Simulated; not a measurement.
`F[Si]([SiH3])([SiH3])Cl` → `F[SiH]([SiH3])Cl` + `[SiH2]` at 700 K and 1 bar (silylene loss).

Gas-phase electronic energies from the program, PBE0-D4/def2-TZVP geometries. CBS: MP2 limit from def2 TZ/QZ plus the TZ coupled-cluster correction, frozen cores. This one scheme is used for every species.

| species | CCSD(T)/CBS energy (Eh) | H − E (kJ/mol) | S (J/(mol·K)) |
| --- | --- | --- | --- |
| `F[Si]([SiH3])([SiH3])Cl` | -1430.51902 | 242.0 | 554.2 |
| `F[SiH]([SiH3])Cl` | -1140.23962 | 170.5 | 447.7 |
| `[SiH2]` | -290.19011 | 56.3 | 240.4 |

H − E and S are ideal-gas, rigid-rotor, harmonic terms from PBE0-D4/def2-TZVP, for one conformer and one mirror image of each species. 1 Eh = 2625.50 kJ/mol, R = 8.31446 J/(mol·K).

Question: By hand: ΔE, ΔH, ΔS and ΔG.

Answer: ΔE = (-1140.23962) + (-290.19011) − (-1430.51902) = 0.08929 Eh = 234.4 kJ/mol. Δ(H − E) = 170.5 + 56.3 − 242.0 = -15.2, so ΔH = 219.2 kJ/mol. ΔS = 447.7 + 240.4 − 554.2 = 133.9 J/(mol·K). ΔG = 219.2 − 700 × (133.9)/1000 = 125.5 kJ/mol.

Question: By hand: the equilibrium constant, and the temperature at which ΔG would vanish if ΔH and ΔS stayed fixed.

Answer: log₁₀ K = −ΔG/(RT ln 10) = -9.4. ΔG = 0 at ΔH/ΔS = 1637 K.

The number of gas molecules changes by +1, which sets the sign of ΔS. A doubt of 5 kJ/mol in ΔE shifts log₁₀ K by 0.4 here. Other conformers and mirror images would add mixing entropy, several J/(mol·K) or more a flexible species. These are equilibria of isolated gas molecules and say nothing of rates. Largest T1 diagnostic: 0.014 (customary marks: 0.02 for closed shells, 0.045 for open ones).

Wall-clock times of runs on species here (3 to 11 atoms): PBE0-D4/def2-TZVP relaxation (3 runs), 1.3 to 30 s each; PBE0-D4/def2-TZVP vibrational analysis (3 runs), 0.9 s to 2.4 min each. They ran on 2 to 4 threads of AMD EPYC 9R45 (where recorded). Some hosts were shared with other jobs. The program was a development build.
